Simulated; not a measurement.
Computed with an electronic-structure code on PBE0-D4/def2-TZVP structures; ΔE is electronic, products minus reactants. CCSD(T)/CBS adds triple-zeta CCSD(T) − MP2 to the extrapolated MP2 energy (def2 sets, frozen cores). This one scheme is used for every species. DFT in def2-TZVPP. B3LYP here is the variant with VWN-RPA as its local correlation; programs differ in this. One conformer a species, not always the lowest.

Reaction (substitution at a C–B bond): `OBC=S` + H₂S → `S=CS` + `BO`

CCSD(T)/CBS gives +5.5 kcal/mol.

Question: Another level gave +4.6 kcal/mol. Which?
A. ωB97X-V/def2-TZVPP
B. B3LYP/def2-TZVPP
C. CCSD(T)/def2-TZVPP
D. HF/def2-TZVPP

Answer: A. ωB97X-V 4.6, HF/def2-TZVPP 7.5, B3LYP 3.1, CCSD(T)/def2-TZVPP 6.0 kcal/mol.

Question: What do rigid-rotor, harmonic-oscillator terms from PBE0-D4/def2-TZVP frequencies (298.15 K, 1 bar) make of the CCSD(T)/CBS value? (Estimate.)

Answer: Computed: ΔZPE = +1.3 kcal/mol, ΔH = +6.1 kcal/mol, ΔS = -5 J/(mol·K), ΔG = +6.5 kcal/mol. Modes under 50 cm⁻¹ make the entropy rough.

Largest T1 diagnostic among the species: 0.018.

In def2-TZVPP, CCSD(T) changes the Hartree–Fock value by −1.5 kcal/mol (the triples alone add −1.1 kcal/mol) and MP2 changes it by −3.7 kcal/mol. From r2SCAN to r2SCAN0 (25 % exact exchange), in def2-TZVPP and without D4, ΔE moves by +1.6 kcal/mol. Leaving LDA and LC-ωPBE aside and taking each functional with its dispersion term where it has one, the values, not all of them listed here, spread over 4.8 kcal/mol, from revPBE-D4 to ωB97M-V.

CCSD(T)/CBS has its own doubt, a few kJ/mol and more with outer-core shells, so smaller differences from it don't rank the levels.

Wall-clock times of runs on species here (3 to 7 atoms): revPBE-D4/def2-TZVPP single point (4 runs), 0.15 to 2.2 s each; LC-wPBE/def2-TZVPP single point (2 runs), 1.5 to 2.4 s each; wB97M-V/def2-TZVPP single point (4 runs), 0.7 to 10 s each; PBE0-D4/def2-TZVP vibrational analysis (4 runs), 2.9 to 80 s each. They ran on 2 threads of Arm Neoverse V1 (where recorded). Some hosts were shared, so the times are rough. The program was a development build.
